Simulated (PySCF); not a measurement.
Isomers of C2H7ClSi2 and their computed core-level spectra.

Method used: delta-SCF UKS SCAN, pcX-2 on the ionised atom, pcseg-1 elsewhere, spin-free X2C (PySCF 2.14.0). Geometries: PBE0-D3(BJ)/def2-SVP; isolated species, one conformer each.

Line lists (1s up to Mg, 2p3/2 beyond; areas count atoms within a level, one atom standing for each set equivalent by bonding):
1. C 1s: 289.96 (area 1), 291.02 (area 1) eV; Si 2p3/2: 106.80 eV; Cl 2p3/2: 205.66 eV
2. C 1s: 290.41 (area 1), 290.60 (area 1) eV; Si 2p3/2: 106.59 (area 1), 107.39 (area 1) eV; Cl 2p3/2: 205.72 eV
3. C 1s: 290.23 (area 1), 291.66 (area 1) eV; Si 2p3/2: 106.79 (area 1), 107.06 (area 1) eV; Cl 2p3/2: 206.12 eV
4. C 1s: 289.81 eV; Si 2p3/2: 106.74 (area 1), 107.41 (area 1) eV; Cl 2p3/2: 205.65 eV

Structures:
A. `C=C[SiH2][SiH2]Cl`
B. `Cl[SiH]1C[SiH2]C1`
C. `[SiH3]/C=C(/[SiH3])Cl`
D. `ClC1[SiH2]C[SiH2]1`

**Question.** Match each list to its structure.

**Answer.** 
- 1 = D: no other candidate has these counts of sites. C 1s: 289.96 sp3 carbon bound to silicon, 291.02 sp3 C–Cl carbon; Si 2p3/2: 106.80 SiH2 silicon (×2); Cl 2p3/2: 205.66 alkyl chlorine.
- 2 = A: another candidate has the same counts of sites, so positions decide. C 1s: 290.41 alkene CH carbon, 290.60 terminal =CH2 carbon; Si 2p3/2: 106.59 SiH2 silicon, 107.39 chlorine-bound silicon; Cl 2p3/2: 205.72 silicon-bound chlorine.
- 3 = C: another candidate has the same counts of sites, so positions decide. C 1s: 290.23 alkene CH carbon, 291.66 vinylic C–Cl carbon; Si 2p3/2: 106.79 SiH3 silicon, 107.06 SiH3 silicon; Cl 2p3/2: 206.12 vinyl chlorine.
- 4 = B: no other candidate has these counts of sites. C 1s: 289.81 sp3 carbon bound to silicon (×2); Si 2p3/2: 106.74 SiH2 silicon, 107.41 chlorine-bound silicon; Cl 2p3/2: 205.65 silicon-bound chlorine.

2p3/2 and 2p1/2 are the ΔSCF energy of one spin-free 2p hole plus the eigenvalues of a spin–orbit and ligand-field matrix of the shell.

Timing: 4 timed runs behind this (inputs of 12 atoms) needed 33 to 41 s of wall time each, on one thread of Arm Neoverse V1 or Arm Neoverse V2. The hosts were shared with other jobs, which can slow a run.
